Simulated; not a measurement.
Born–Oppenheimer molecular dynamics of C3H4BFO2 (11 atoms, charge 0, multiplicity 1). It starts from a relaxed structure.

Computed with RKS PBE0/STO-3G.

| Item | Value |
| --- | --- |
| ensemble | NVE (velocity Verlet) |
| time step | 0.5 fs |
| steps asked | 300 |
| starting velocities drawn for | 300 K |
| seed | 313670 |

Frames 5 fs apart, positions in Å, forces in eV/Å.

Velocities at 70.0 fs (Å/ps):

```
C 0.22 1.93 -0.88
O 0.91 -0.24 2.79
B -0.09 -0.08 2.96
O 0.84 -1.42 2.33
C -0.17 -4.57 -0.55
C -1.69 5.10 -6.37
F 0.24 -0.34 -0.08
H -6.43 -5.46 3.13
H -3.82 19.43 -22.97
H -0.47 -17.82 6.01
H -1.15 8.26 -4.63
```

```xyz
11
Properties=species:S:1:pos:R:3:forces:R:3 time_fs=70.0 energy_less_start_eV=0.196 T=132
C -0.073 -1.791 -1.076 0.24 0.24 -0.38
O -0.201 -0.338 -1.287 0.20 0.19 1.23
B -0.026 0.374 -0.134 -0.05 -0.29 0.09
O 0.265 -0.041 1.221 0.22 -0.78 -0.68
C 0.216 1.397 1.584 -0.89 -1.15 0.53
C -0.110 1.873 0.367 0.24 1.99 0.09
F -0.329 3.178 0.053 -0.14 -0.30 -0.64
H -1.079 -2.237 -1.063 -0.17 -0.15 0.04
H 0.488 -2.192 -1.939 -0.02 -0.10 0.00
H 0.464 -2.048 -0.145 -0.07 0.05 0.03
H 0.149 1.656 2.654 0.44 0.29 -0.31
11
Properties=species:S:1:pos:R:3:forces:R:3 time_fs=75.0 energy_less_start_eV=0.184 T=143
C -0.071 -1.784 -1.085 -0.40 -0.32 -0.54
O -0.195 -0.337 -1.263 0.00 0.29 1.12
B -0.027 0.373 -0.120 -0.12 0.36 -0.14
O 0.270 -0.054 1.227 0.08 -0.53 -0.62
C 0.205 1.370 1.578 -1.02 0.95 -1.11
C -0.113 1.905 0.346 0.99 -1.99 2.25
F -0.329 3.178 0.048 -0.37 1.35 -0.97
H -1.082 -2.251 -1.054 0.17 0.21 -0.18
H 0.451 -2.114 -2.004 0.09 -0.48 0.32
H 0.448 -2.107 -0.161 0.26 0.29 -0.20
H 0.193 1.719 2.618 0.34 -0.12 0.09
11
Properties=species:S:1:pos:R:3:forces:R:3 time_fs=80.0 energy_less_start_eV=0.075 T=236
C -0.075 -1.782 -1.104 0.16 -0.10 -0.25
O -0.190 -0.332 -1.224 -0.14 -0.14 -0.32
B -0.031 0.378 -0.107 -0.03 0.29 0.17
O 0.277 -0.074 1.225 -0.07 0.19 -0.37
C 0.176 1.358 1.559 0.19 0.68 1.25
C -0.099 1.907 0.362 0.02 -0.69 0.00
F -0.334 3.192 0.031 -0.07 0.19 -0.47
H -1.077 -2.235 -1.078 -0.27 -0.03 0.04
H 0.436 -2.136 -2.015 0.12 -0.13 -0.01
H 0.485 -2.110 -0.210 0.05 0.11 0.04
H 0.314 1.753 2.580 0.02 -0.38 -0.07
11
Properties=species:S:1:pos:R:3:forces:R:3 time_fs=85.0 energy_less_start_eV=0.205 T=125
C -0.077 -1.782 -1.127 0.15 -0.17 0.25
O -0.186 -0.330 -1.190 -0.19 -0.33 -1.62
B -0.035 0.388 -0.092 0.07 -0.43 0.12
O 0.283 -0.091 1.217 -0.23 0.91 0.07
C 0.150 1.357 1.561 1.32 -0.71 2.25
C -0.085 1.897 0.378 -1.02 1.91 -1.86
F -0.339 3.208 0.009 0.35 -1.47 0.16
H -1.102 -2.215 -1.095 0.34 0.00 0.17
H 0.441 -2.183 -2.023 -0.15 0.42 -0.10
H 0.529 -2.087 -0.252 -0.36 -0.15 0.12
H 0.441 1.715 2.550 -0.29 0.01 0.44
11
Properties=species:S:1:pos:R:3:forces:R:3 time_fs=90.0 energy_less_start_eV=0.192 T=135
C -0.075 -1.784 -1.146 0.21 0.35 0.67
O -0.185 -0.331 -1.178 -0.20 0.01 -1.51
B -0.038 0.390 -0.075 -0.06 -0.34 -0.58
O 0.285 -0.095 1.210 -0.18 0.99 0.65
C 0.149 1.348 1.602 0.94 0.58 -0.67
C -0.087 1.917 0.367 -0.26 -0.37 1.46
F -0.340 3.207 -0.013 0.24 -0.94 0.10
H -1.089 -2.206 -1.078 -0.19 -0.23 -0.06
H 0.422 -2.151 -2.061 -0.03 0.18 -0.11
H 0.509 -2.099 -0.264 0.01 -0.23 0.04
H 0.499 1.666 2.598 -0.48 0.00 0.01
11
Properties=species:S:1:pos:R:3:forces:R:3 time_fs=95.0 energy_less_start_eV=0.183 T=143
C -0.072 -1.781 -1.153 -0.46 -0.20 0.30
O -0.187 -0.333 -1.188 -0.22 0.35 -0.58
B -0.043 0.385 -0.071 -0.08 0.15 -0.70
O 0.285 -0.085 1.212 -0.09 0.62 0.76
C 0.165 1.348 1.632 0.23 1.02 -1.96
C -0.096 1.930 0.380 0.32 -1.92 2.44
F -0.338 3.195 -0.033 0.08 -0.23 0.09
H -1.088 -2.233 -1.077 0.21 0.18 -0.26
H 0.395 -2.079 -2.114 0.04 -0.21 0.32
H 0.489 -2.155 -0.271 0.27 0.13 -0.29
H 0.452 1.622 2.661 -0.31 0.12 -0.11
11
Properties=species:S:1:pos:R:3:forces:R:3 time_fs=100.0 energy_less_start_eV=0.090 T=223
C -0.074 -1.779 -1.154 0.08 -0.02 -0.52
O -0.192 -0.330 -1.208 -0.19 0.40 0.11
B -0.048 0.383 -0.080 0.17 0.19 0.11
O 0.283 -0.066 1.226 -0.06 0.02 0.26
C 0.188 1.365 1.630 0.11 -0.34 0.61
C -0.101 1.913 0.434 -0.33 0.57 -1.32
F -0.335 3.178 -0.051 0.22 -1.02 0.70
H -1.073 -2.239 -1.124 -0.29 -0.01 0.13
H 0.382 -2.052 -2.119 0.20 -0.33 -0.03
H 0.529 -2.188 -0.325 0.09 0.28 0.13
H 0.334 1.606 2.693 0.00 0.27 -0.18
11
Properties=species:S:1:pos:R:3:forces:R:3 time_fs=105.0 energy_less_start_eV=0.168 T=156
C -0.076 -1.780 -1.165 0.26 -0.13 -0.72
O -0.201 -0.321 -1.226 -0.06 0.17 0.36
B -0.050 0.385 -0.087 0.29 0.15 0.67
O 0.281 -0.047 1.243 0.04 -0.63 -0.15
C 0.212 1.377 1.637 -0.36 -0.59 1.49
C -0.111 1.903 0.465 -0.41 1.15 -3.14
F -0.329 3.150 -0.060 0.10 -0.65 0.78
H -1.091 -2.237 -1.145 0.33 0.08 0.33
H 0.404 -2.093 -2.116 -0.14 0.08 0.06
H 0.580 -2.159 -0.354 -0.44 0.23 0.21
H 0.217 1.651 2.696 0.39 0.15 0.11
11
Properties=species:S:1:pos:R:3:forces:R:3 time_fs=110.0 energy_less_start_eV=0.185 T=141
C -0.073 -1.780 -1.187 0.23 0.75 0.45
O -0.209 -0.309 -1.238 0.08 0.15 0.58
B -0.046 0.390 -0.081 0.14 -0.11 0.27
O 0.279 -0.036 1.258 0.10 -0.88 -0.15
C 0.228 1.382 1.666 -1.33 1.08 -1.48
C -0.126 1.909 0.444 0.86 -2.12 0.73
F -0.323 3.115 -0.061 -0.31 1.59 -0.23
H -1.073 -2.230 -1.097 -0.16 -0.14 -0.01
H 0.407 -2.128 -2.116 -0.02 0.10 -0.18
H 0.551 -2.084 -0.330 -0.04 -0.16 0.09
H 0.186 1.722 2.712 0.46 -0.26 -0.05
11
Properties=species:S:1:pos:R:3:forces:R:3 time_fs=115.0 energy_less_start_eV=0.187 T=140
C -0.067 -1.767 -1.202 -0.41 0.45 1.14
O -0.217 -0.295 -1.243 0.17 0.18 0.72
B -0.039 0.391 -0.069 -0.04 -0.92 -0.20
O 0.279 -0.038 1.271 0.13 -0.56 -0.04
C 0.219 1.403 1.671 -0.96 0.07 -1.61
C -0.127 1.882 0.430 0.71 -0.59 1.13
F -0.319 3.098 -0.064 -0.31 1.35 -0.35
H -1.066 -2.239 -1.057 0.16 0.19 -0.42
H 0.400 -2.135 -2.139 -0.03 0.22 0.25
H 0.512 -2.042 -0.297 0.32 -0.24 -0.41
H 0.259 1.744 2.719 0.26 -0.16 -0.20
11
Properties=species:S:1:pos:R:3:forces:R:3 time_fs=120.0 energy_less_start_eV=0.147 T=174
C -0.067 -1.744 -1.196 -0.06 0.33 0.44
O -0.223 -0.279 -1.236 0.24 -0.19 0.53
B -0.032 0.373 -0.060 -0.13 -0.83 0.17
O 0.281 -0.049 1.284 0.05 -0.11 -0.13
C 0.194 1.423 1.649 0.45 -2.06 0.96
C -0.116 1.847 0.432 -0.49 2.93 -1.84
F -0.320 3.096 -0.071 -0.02 -0.31 0.16
H -1.054 -2.222 -1.096 -0.26 0.00 -0.05
H 0.394 -2.097 -2.131 0.14 0.15 -0.15
H 0.544 -2.055 -0.332 0.16 -0.11 -0.01
H 0.390 1.734 2.681 -0.07 0.22 -0.08
11
Properties=species:S:1:pos:R:3:forces:R:3 time_fs=125.0 energy_less_start_eV=0.133 T=186
C -0.068 -1.716 -1.183 0.24 -0.69 -0.89
O -0.224 -0.266 -1.223 0.22 -0.61 0.21
B -0.029 0.340 -0.047 -0.28 1.08 0.72
O 0.283 -0.061 1.294 -0.05 0.03 -0.17
C 0.175 1.408 1.640 0.83 -1.00 0.18
C -0.112 1.859 0.407 -0.21 0.33 -0.31
F -0.321 3.094 -0.076 -0.08 0.49 -0.22
H -1.073 -2.194 -1.147 0.32 0.05 0.28
H 0.408 -2.023 -2.139 -0.16 0.09 0.07
H 0.601 -2.088 -0.377 -0.46 0.21 0.13
H 0.509 1.763 2.625 -0.36 0.02 -0.01
```

Of the whole run (150 fs, mean temperature of the second half 150 K): The conserved energy stayed within 0.09 meV per atom of its start (net change 0.031 meV per atom), so the integration is sound. The temperature averaged 0.50 of the 300 K drawn at the start: a run that starts near a minimum puts about half its kinetic energy into the potential. A run of 0.15 ps of so small a system gives no equilibrium averages. Limits of this set-up: minimal basis.

The run took 8.2 min on 1 CPU thread of a shared host.
